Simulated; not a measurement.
Valence configurations of Db2+ (all share [Rn]). Method: Dirac Kohn-Sham, PBE, spin-unpolarised, spherical densities, finite nucleus; open shells fill j = l - 1/2 first; Fermi nuclear charge, rms radius 5.96 fm (estimated from 0.836 A^(1/3) + 0.57 fm); computed with a radial shooting solver on a logarithmic mesh with Libxc functionals. Energies are relative to 5f14 6d2 7s1; eigenvalues in eV.

valence               E (eV)  e(5f5/2)  e(5f7/2)  e(6d3/2)  e(7p1/2)  e(7s1/2)
5f14 6d2 7s1           0.000   -41.917   -38.581   -19.255         -   -20.444
5f13 6d3 7s1          21.250   -47.368   -43.914   -20.724         -   -21.156
5f13.5 6d2 7s1 7p0.5  12.769   -46.255   -42.856   -21.103   -15.608   -21.581
5f14 6d1 7s1 7p1       4.981   -45.136   -41.792   -21.437   -15.987   -21.974
5f13 6d2 7s1 7p1      27.263   -50.656   -47.194   -22.969   -16.453   -22.691
5f14 6d1 7s2          -0.969   -44.052   -40.710   -20.616         -   -21.360
5f14 6d2 7p1           5.745   -43.002   -39.665   -20.085   -15.288         -
5f14 6d3               1.400   -39.902   -36.572   -17.961         -         -
5f13 6d2 7s2          21.063   -49.598   -46.138   -22.151         -   -22.087
5f13.5 6d2.5 7s1      10.142   -44.637   -41.243   -19.997         -   -20.811

NIST lists [Rn] 5f14 6d2 7s1 as the ground configuration; this level of theory puts 5f14 6d1 7s2 lower, by 0.969 eV. The energies are those of spherical spin-averaged densities, not of single terms.

Timing: 10 timed runs behind this took 0.22 to 0.24 s of wall time each (median 0.23 s), on one thread (processor not recorded).
